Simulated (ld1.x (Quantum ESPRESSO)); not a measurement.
# neptunium (Np), TM semilocal: configuration errors across variants

ld1.x (Quantum ESPRESSO) 7.5 input, shortened:

```
&input
   title='Np', zed=93., rel=1, dft='PZ', iswitch=3,
   config='[Rn] 5f4 6d1 7s1 7p0'
 /
 &inputp
   pseudotype=1, tm=.true., lloc=0,
   nlcc=.false.
 /
4
6P  2  1   6.00   0.00  1.80  1.80  0.0
6D  3  2   1.00   0.00  3.20  3.20  0.0
5F  4  3   4.00   0.00  1.65  1.65  0.0
6S  1  0   2.00   0.00  1.80  1.80  0.0
 &test
   configts(1)='5f4 6s2 6p6 6d1 7s1 7p0'
 /
```

Occupied shells without a wave of their own: 7s. They enter only through the test configuration that unscreens the potential.

All-electron excitation energies from the reference (eV): (1) 5f4 6s2 6p6 6d1 7s2 7p0 -7.048; (2) 5f4 6s2 6p6 6d1 7s0 7p0 12.557; (3) 5f4 6s2 6p6 6d0 7s0 7p0 31.132; (4) 5f4 6s2 6p6 6d1 7s1.5 7p0 -4.181; (5) 5f3 6s2 6p6 6d2 7s2 7p0 -3.814; (6) 5f4 6s2 6p6 6d2 7s1 7p0 -4.912; (7) 5f5 6s2 6p6 6d0 7s2 7p0 -8.006; (8) 5f4 6s2 6p6 6d1 7s1 7p0 spin -2.844; (9) 5f4 6s2 6p6 6d1 7s2 7p0 spin -9.311.

Spin tests fill each open shell by Hund’s rule, majority spin first.

A semilocal file is local in each channel, so a ghost entry of none says nothing of the separable form that plane-wave codes build from it.

For the base: The 7s level has no wave, so the channel is fitted at the deeper level alone: the likely source of the large errors.

The file “base” misses its own reference levels by 0.3 eV. The file “wave 6d (bound): rc 3.20 bohr becomes 6d (bound): rc 2.12 bohr” misses its own reference levels by 0.3 eV. The file “wave 6d (bound): rc 3.20 bohr becomes 6d (bound): rc 2.34 bohr” misses its own reference levels by 0.3 eV. The file “wave 6d (bound): rc 3.20 bohr becomes 6d (bound): rc 2.78 bohr” misses its own reference levels by 0.3 eV. The file “wave 6d (bound): rc 3.20 bohr becomes 6d (bound): rc 3.12 bohr” misses its own reference levels by 0.3 eV. The file “wave 6d (bound): rc 3.20 bohr becomes 6d (bound): rc 3.44 bohr” misses its own reference levels by 0.3 eV. The file “wave 6d (bound): rc 3.20 bohr becomes 6d (bound): rc 3.84 bohr” misses its own reference levels by 0.3 eV. The file “wave 6d (bound): rc 3.20 bohr becomes 6d (bound): rc 4.42 bohr” misses its own reference levels by 0.3 eV. The file “wave 6d (bound): rc 3.20 bohr becomes 6d (bound): rc 4.76 bohr” misses its own reference levels by 0.3 eV.

Errors AE − PS in meV (a dash: test not solved or not reliable):

```tsv
change	(1)	(2)	(3)	(4)	(5)	(6)	(7)	(8)	(9)	bound ghosts
base	+240	-386	-520	+135	+355	+1.6	+126	+2642	+2696	none
wave 6d (bound): rc 3.20 bohr becomes 6d (bound): rc 2.12 bohr	+240	-386	-518	+135	+345	+1.2	+119	+2636	+2691	none
wave 6d (bound): rc 3.20 bohr becomes 6d (bound): rc 2.34 bohr	+240	-386	-518	+135	+344	+1.2	+117	+2634	+2690	none
wave 6d (bound): rc 3.20 bohr becomes 6d (bound): rc 2.78 bohr	+240	-386	-519	+135	+350	+1.4	+121	+2638	+2693	none
wave 6d (bound): rc 3.20 bohr becomes 6d (bound): rc 3.12 bohr	+240	-386	-520	+135	+355	+1.6	+125	+2641	+2696	none
wave 6d (bound): rc 3.20 bohr becomes 6d (bound): rc 3.44 bohr	+240	-386	-519	+135	+355	+1.6	+125	+2641	+2696	none
wave 6d (bound): rc 3.20 bohr becomes 6d (bound): rc 3.84 bohr	+240	-387	-514	+135	+347	+1.6	+118	+2637	+2692	none
wave 6d (bound): rc 3.20 bohr becomes 6d (bound): rc 4.42 bohr	+238	-390	-482	+134	+316	+3.1	+85	+2625	+2677	none
wave 6d (bound): rc 3.20 bohr becomes 6d (bound): rc 4.76 bohr	+236	-394	-446	+134	+293	+5.7	+55	+2616	+2664	none
```

(1) Give the same row for: wave 6d (bound): rc 3.20 bohr becomes 6d (bound): rc 4.14 bohr.

## Answers

(1) +239, -388, -503, +135, +334, +2.0, +106, +2632, +2686; bound ghosts: none.

Run times: 10 timed runs behind this took 2.3 to 3.4 s of wall time each (median 2.3 s), on one thread (processor not recorded).
